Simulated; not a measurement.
`O[Si]1(F)C=N1`. The species carries charge 0 and has multiplicity 1.

Cartesian coordinates in Å:
```
O 1.600 0.700 0.325
Si 0.315 -0.281 0.349
F 0.639 -1.336 1.473
C -1.288 -0.009 -0.280
N -0.564 -0.759 -1.066
H 1.619 1.383 -0.348
H -2.321 0.302 -0.454
```

Question: What are the harmonic wavenumbers in cm⁻¹ at PBE0-D4/def2-TZVP (finite differences of forces, unscaled)? (Best estimate.)

Answer: The calculation gave: 223, 274, 313, 329, 331, 704, 786, 828, 846, 1012, 1038, 1233, 1501, 3095, 3921.

Question: Is this a minimum?

Answer: Yes, all 15 modes are real.

Question: Give the ideal-gas thermochemistry at 298.15 K and 1 bar (rigid rotor, harmonic oscillator; point group C1, symmetry number 1).

Answer: Zero-point energy 98.3 kJ/mol; H(298) − E = 115.0 kJ/mol; entropy 308.0 J/(mol·K), of which translation 165.1, rotation 107.5, vibration 35.4; G(298) − E = 23.1 kJ/mol.

Wall times of runs on this molecule (7 atoms): PBE0-D4/def2-TZVP relaxation, 43 s; PBE0-D4/def2-TZVP vibrational analysis, 1.8 min. They ran on 2 threads of Arm Neoverse V1. The hosts were shared, so the times are rough. The program was a development build.
